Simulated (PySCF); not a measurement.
# Computed vibrations of Lr2N2

Lr2N2 (singlet). PySCF 2.14.0, RKS PBE0, Lr Stuttgart RSC 1997 with ECP60, N def2-SVP; non-relativistic Hamiltonian with scalar-relativistic core potentials where named; density fitting; no spin-orbit coupling. Central differences of gradients.

```xyz
4

Lr    0.0000    0.0000    1.4699
Lr    0.0000    0.0000   -1.4699
N     1.3763    0.0000    0.0000
N    -1.3763    0.0000    0.0000
```

Run from Python with OMP_NUM_THREADS=4. Where DIIS fails, smearing, a level shift and second-order steps follow.
It took 110 s on 4 threads of AMD EPYC 9R45 96-Core Processor (Zen 5), on a shared host.

What are the harmonic wavenumbers and infrared intensities?

Modes are labelled in D2h; negative numbers are unstable modes, those under 60 cm⁻¹ near the noise; a finer grid moves soft modes by up to 10 cm⁻¹.
```tsv
cm⁻¹	km/mol	symmetry
188	0.0	ag
193	71.6	b3u
525	0.0	b3g
561	86.5	b1u
658	0.0	ag
737	319.4	b2u
```

Is this a minimum?

Yes. Ideal gas at 298.15 K and 1 bar: S = 325.7 J/(mol K), Cp = 65.4 J/(mol K), H − H(0 K) = 14.6 kJ/mol (rigid rotor, harmonic modes, spin degeneracy alone).
